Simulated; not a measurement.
Reaction (ligand exchange at a B–Cl bond): `C[SiH2]B(F)Cl` + NH₃ → `C[SiH2]B(N)F` + HCl

Program: an electronic-structure code. Geometries: PBE0-D4/def2-TZVP. ΔE: electronic, gas phase. CCSD(T)/CBS adds triple-zeta CCSD(T) − MP2 to the extrapolated MP2 energy (def2 sets, frozen cores). This one scheme is used for every species. Functionals use def2-TZVPP. Each species was taken in one conformer, which may not be the lowest.

`C[SiH2]B(F)Cl`:

Cartesian coordinates in Å:
```
C 0.244 1.442 0.273
Si -0.745 -0.140 0.162
B 0.382 -1.695 -0.498
F -0.123 -2.901 -0.657
Cl 2.087 -1.503 -0.887
H 0.647 1.714 -0.705
H -0.377 2.267 0.629
H 1.084 1.324 0.961
H -1.897 0.012 -0.772
H -1.302 -0.519 1.493
```

NH₃:

```xyz
4

N     0.240   -0.081    0.123
H    -0.572   -0.380    0.649
H     0.184    0.926    0.037
H     0.148   -0.465   -0.809
```

`C[SiH2]B(N)F`:

Z-matrix (Å, degrees):
```
C
Si 1 1.878
H 1 1.092 2 110.3
H 1 1.092 2 110.9 3 119.6
H 1 1.092 2 111.1 3 -120.0
B 2 2.032 1 112.0 3 -57.7
H 2 1.495 1 109.9 3 -179.7
H 2 1.493 1 109.3 3 63.6
F 6 1.347 2 119.4 1 50.5
N 6 1.392 2 123.3 1 -129.4
H 10 1.004 6 122.7 2 0.2
H 10 1.008 6 122.7 2 -179.3
```

HCl:

Cartesian coordinates in Å:
```
Cl -0.014 -0.197 -0.608
H 0.014 0.197 0.608
```

| level | ΔE (kcal/mol) |
| --- | --- |
| PBE0 | -8.0 |
| MP2/def2-TZVPP | -7.4 |
| CCSD(T)/def2-TZVPP | -8.0 |
| MP2/def2-QZVPP | -7.1 |

What does CCSD(T)/CBS give? (An estimate is asked.)

The program gave: -7.6 kcal/mol. The listed levels differ from it by -0.4, 0.2, -0.4, 0.5 kcal/mol.

Largest T1 diagnostic among the species: 0.013.

CCSD(T)/CBS has its own doubt, a few kJ/mol and more with outer-core shells, so smaller differences from it don't rank the levels.

Wall-clock times of runs on species here (2 to 12 atoms): PBE0-D4/def2-TZVPP single point (4 runs), 0.2 to 2.8 s each; PBE0-D4/def2-TZVP vibrational analysis (3 runs), 1.5 s to 2 min each; PBE0-D4/def2-TZVP relaxation (4 runs), 0.65 to 92 s each; CCSD(T)/def2-TZVPP single point (4 runs), 0.25 s to 2.2 min each. They ran on 2 to 4 threads of various AMD EPYC, Arm Neoverse and Intel Xeon processors (where recorded). Some hosts were shared, and the program was a development build.
